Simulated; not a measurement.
One composition, many first guesses: H4O3Si3. Multiplicity 1 throughout.

A. O[SiH2]O[Si]1=[SiH]O1
B. O[Si@H]1O[Si]O[SiH2]1
C. O[SiH]1O[Si](=[SiH2])O1
D. O[Si]1=[Si](O[SiH3])O1
E. O=[Si]1[SiH2][Si]1(O)O

### Question
Pick the start whose final structure lies lowest (PBE0/def2-TZVP, restricted as run).

### Answer
B (final structure: same bonds; C1).

```json
[
 {"": "A", "first stationary point": "very flat minimum", "final structure": "lost Si–Si (bonds: 1 H–O, 3 H–Si, 5 O–Si)", "point group": "C1", "ΔE (kcal/mol)": "38.1"},
 {"": "B", "first stationary point": "minimum", "final structure": "same bonds", "point group": "C1", "ΔE (kcal/mol)": "0.0"},
 {"": "C", "first stationary point": "minimum", "final structure": "same bonds", "point group": "Cs", "ΔE (kcal/mol)": "24.8"},
 {"": "D", "first stationary point": "minimum", "final structure": "lost Si–Si (bonds: 1 H–O, 3 H–Si, 5 O–Si)", "point group": "C1", "ΔE (kcal/mol)": "23.2"},
 {"": "E", "first stationary point": "saddle of order 2 (Cs; mode on H; against the end: Si–Si 2.36/2.37/2.39 against 2.31/2.33/2.40 Å; H–Si 1.49 against 1.50/1.54 Å; sorted bond angles differing by up to 46°; H–O–Si–O torsions 81/82° against 26/173°)", "final structure": "same bonds", "point group": "C1", "ΔE (kcal/mol)": "81.6"}
]
```

A symmetric start tends to keep its symmetry and may stop on a saddle point; such points were followed down their imaginary modes. ΔE is the electronic energy of the final structure above the lowest one found. Bonds are judged by distance (1.2 times the sum of covalent radii, 1.32 for bridging hydrogen, 1.5 where pieces are held stiffly; atoms across a flat four-ring of two O, N, S or halogen bridges, and doubly bridged s-block atoms, are not joined). An optimiser finds the nearest stationary point, so a lower structure may exist. Each isomer stands in the conformation that its start led to.
